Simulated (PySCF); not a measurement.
CH4Cl2InN. Atoms are numbered in the order given.

```xyz
9

In    -0.0632    -0.0696     0.0836
Cl    -0.3700    -1.0180     2.1990
Cl     1.3044     1.8247    -0.0882
N     -0.6990    -0.9492    -1.6110
C     -0.7234    -0.2833    -2.9010
H     -1.4217    -1.6576    -1.5025
H     -1.6901     0.1994    -3.1427
H     -0.4954    -0.9989    -3.7125
H      0.0508     0.4990    -2.9378
```
Charge 0, spin multiplicity 1.

The structure is a stationary point at r2SCAN-D4/def2-SVP. The structure was generated by enumeration; whether it is a known compound was not checked. The def2 effective core potentials stand for the cores of In; spin–orbit coupling is left out. Other conformers were not sampled.

The numbers are results of r2SCAN-D4/def2-SVP run with PySCF, not measurements.

Frequencies are harmonic and unscaled.

Task: Estimate the vibrational spectrum. (An estimate is asked for; the answer gives what the named calculation found.)

Result: 
```
mode  ν (cm⁻¹)  IR (km/mol)  Raman (Å⁴/amu)  depolarisation  moving atoms (share of kinetic energy)
----  --------  -----------  --------------  --------------  --------------------------------------
1           61          2.4             3.2            0.75        C 34 %, Cl 32 %, H 16 %, In 13 %
2           77          2.2             0.3            0.30        Cl 29 %, In 28 %, C 24 %, H 15 %
3           90         11.1             2.7            0.75                        Cl 75 %, In 19 %
4          112         14.3             2.9            0.33        N 55 %, In 16 %, H 14 %, Cl 11 %
5          141          1.9             0.5            0.75                                  H 92 %
6          250         11.2             4.5            0.33                  C 34 %, N 29 %, H 26 %
7          349         17.0            24.1            0.10                         Cl 83 %, In 8 %
8          386         63.8             4.3            0.72                        Cl 69 %, In 31 %
9          443         66.5            16.9            0.39                          H 69 %, N 17 %
10         594         38.6            14.6            0.16                 N 50 %, H 35 %, In 10 %
11        1074          5.1             4.1            0.55                          H 84 %, C 13 %
12        1116         40.0            27.2            0.31                  H 42 %, C 29 %, N 28 %
13        1124         58.0             5.4            0.61                  H 49 %, C 28 %, N 23 %
14        1354         10.3             7.1            0.20                  H 73 %, N 16 %, C 11 %
15        1439         22.3            19.8            0.60                          H 88 %, C 12 %
16        1463         12.9            21.2            0.69                                  H 95 %
17        1490          6.7            30.2            0.63                                  H 97 %
18        2982        105.0           296.0            0.09                                  H 97 %
19        3053         30.1           244.9            0.62                           H 91 %, C 9 %
20        3118          9.9            57.8            0.74                           H 91 %, C 9 %
21        3577         25.7           147.7            0.22                                  H 93 %
```
